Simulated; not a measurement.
```yaml
crystal:
  periodic: [false, false, false]
  atoms:
    - {symbol: Al, position_ang: [-0.697909, 2.176454, 1.299409]}
    - {symbol: C, position_ang: [-0.818461, 0.411513, 0.483910]}
    - {symbol: Si, position_ang: [0.780592, -0.253529, -0.185004]}
    - {symbol: C, position_ang: [0.557010, -1.894457, -1.091518]}
    - {symbol: Cl, position_ang: [-0.591907, -1.690669, -2.444908]}
    - {symbol: H, position_ang: [-0.434520, 2.309731, 2.859238]}
    - {symbol: H, position_ang: [-0.856280, 3.474059, 0.400391]}
    - {symbol: H, position_ang: [-1.201279, -0.306370, 1.218576]}
    - {symbol: H, position_ang: [-1.520530, 0.454066, -0.357679]}
    - {symbol: H, position_ang: [1.400858, 0.705899, -1.139242]}
    - {symbol: H, position_ang: [1.752466, -0.497707, 0.921329]}
    - {symbol: H, position_ang: [0.154116, -2.668640, -0.437124]}
    - {symbol: H, position_ang: [1.496342, -2.255050, -1.512577]}
basis:
  gaussian: {orbitals: def2-SVPD}
total_charge: 1
magnetization: {spin_polarized: true, initial_magnetization: 2}
hamiltonian: {xc: {name: HSE06}}
correlation: {method: rpa}
```

```sh
$ dft run in.yaml --threads 4 --pin off --events-out ev --progress --plain --max-ram 10444MiB
```

Task: How does the program answer? (Estimate.)

Result: Computed: The input was rejected before any iteration.
```
Error: a molecule whose nuclei and cores have a total charge of 64 cannot have a net charge of 1 together with 2 unpaired electrons
```

HSE06 is defined as in plane-wave codes.
